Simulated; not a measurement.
The numbers below are computed, except where a source is named.
Cf46+, configuration [Kr] 4d10 4f6.

Level of theory: scalar-relativistic Kohn-Sham, LDA (Slater exchange, Perdew-Wang correlation), spin-polarised, spherical densities, finite nucleus; open shells are filled with parallel spins first (spin-orbit coupling, left out, can overturn this in heavy ions); Fermi nuclear charge, rms radius 5.84 fm (estimated from 0.836 A^(1/3) + 0.57 fm) (a radial shooting solver on a logarithmic mesh with Libxc functionals).

Energy parts (hartree):
total: -31571.4793
kinetic: 38404.5176
electron-nucleus: -77009.6566
Hartree: 7464.7239
exchange-correlation: -431.0642

Orbitals (lengths in bohr, moments of r in powers of bohr):
orbital  occ.  eigenvalue (hartree)       <r^4>      <r^2>
1s up       1             -5049.348   1.392e-07  0.0002182
1s down     1             -5049.349   1.392e-07  0.0002182
2s up       1             -1027.212  0.00001843   0.003230
2s down     1             -1027.189  0.00001842   0.003229
2p up       3             -847.6415  0.00001793   0.002991
2p down     3             -847.6189  0.00001792   0.002991
3s up       1             -318.1179   0.0006365    0.02056
3s down     1             -317.7322   0.0006347    0.02053
3p up       3             -268.8268   0.0007903    0.02253
3p down     3             -268.4133   0.0007878    0.02249
3d up       5             -230.3718   0.0006090    0.01880
3d down     5             -230.0413   0.0006061    0.01876
4s up       1             -131.8493     0.01072    0.08735
4s down     1             -131.3201     0.01077    0.08753
4p up       3             -114.8223     0.01437     0.1006
4p down     3             -114.3365     0.01445     0.1009
4d up       5             -99.80856     0.01580     0.1035
4d down     5             -99.32730     0.01592     0.1039
4f up       6             -85.64925     0.01262    0.08908
4f down     0             -85.07974     0.01279    0.08960

The highest occupied level is 4f up at -2330.6 eV. Spin moment in Bohr magnetons: 6. The electron density at the nucleus is 1.142e+07 e/bohr^3 (large components only). For comparison, the ionisation energy in NIST's Atomic Spectra Database is 2320 eV (theoretical). In exact Kohn-Sham theory the highest level is minus the ionisation energy, but local and semilocal functionals leave it too shallow, through self-interaction and a potential that decays too fast; potentials with the right tail come closer. The spin density at the nucleus is -190.5 e/bohr^3 (1s -0.1, 2s -57.7, 3s -349.0, 4s 216.2). The density falls to 0.001 e/bohr^3 at r = 0.90 bohr. Summed over all electrons, <r^2> = 2.740 bohr^2, which gives a Langevin (diamagnetic) susceptibility term of -2.17 x 10^-6 cm^3/mol.

Time and hardware: the run behind this needed 0.18 s of wall time on one thread (processor not recorded).
